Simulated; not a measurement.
Ideal-gas functions of `[OH][GeH][GeH3]` radical at 298.15 K and 1 bar, from a frequency run at PBE0-D4/def2-TZVP.

Molar mass 166.26 g/mol, point group C1 (symmetry number 1), electronic degeneracy 2, moments of inertia 46.153, 290.229, 326.602 u Å². Harmonic wavenumbers (cm⁻¹, unscaled): 73, 120, 237, 261, 384, 455, 564, 664, 693, 783, 872, 877, 909, 2014, 2132, 2154, 2167, 3887.

Use S(trans) = R[1.5 ln M + 2.5 ln T − 1.1517]; rotational temperatures θ = 24.2544 K / I; S(rot) = R[ln(√π/σ · √(T³/θAθBθC)) + 1.5]; for each mode x = 1.438777 ν̃/T, S = R[x/(eˣ − 1) − ln(1 − e⁻ˣ)] and H = RT x/(eˣ − 1); 1 cm⁻¹ = 0.0119627 kJ/mol; R = 8.31446 J/(mol·K).

Task: By hand: the entropy, in J/(mol·K).

Result: Translation 172.6. Rotation: θ = 0.5255, 0.0836, 0.0743 K, giving 112.1. Vibration, mode by mode: 17.03, 12.97, 7.64, 6.92, 4.28, 3.27, 2.16, 1.47, 1.32, 0.93, 0.65, 0.64, 0.56, 0.01, 0.00, 0.00, 0.00, 0.00, in all 59.9. Electronic 5.8. Sum 350.4 J/(mol·K).

Task: By hand: H − E and G − E in kJ/mol, counted from the electronic energy.

Result: Zero-point energy ½ × 19246 × 0.0119627 = 115.1; thermal vibration 9.8; translation, rotation and pV give 4 RT = 9.9. H − E = 134.8 kJ/mol, and G − E = 134.8 − 298.15 × 350.4/1000 = 30.3 kJ/mol.

Vibration gives 17 % of the entropy, 30.0 J/(mol·K) of it from the modes under 150 cm⁻¹: soft modes count most, and the harmonic formula is weakest for them. The sum counts one conformer and one mirror image; others add a mixing term.

Wall-clock times of runs on this molecule (8 atoms): PBE0-D4/def2-TZVP relaxation, 30 s; PBE0-D4/def2-TZVP vibrational analysis, 94 s. They ran on 4 threads of Intel Xeon 6975P-C. The hosts were shared with other jobs. The program was a development build.
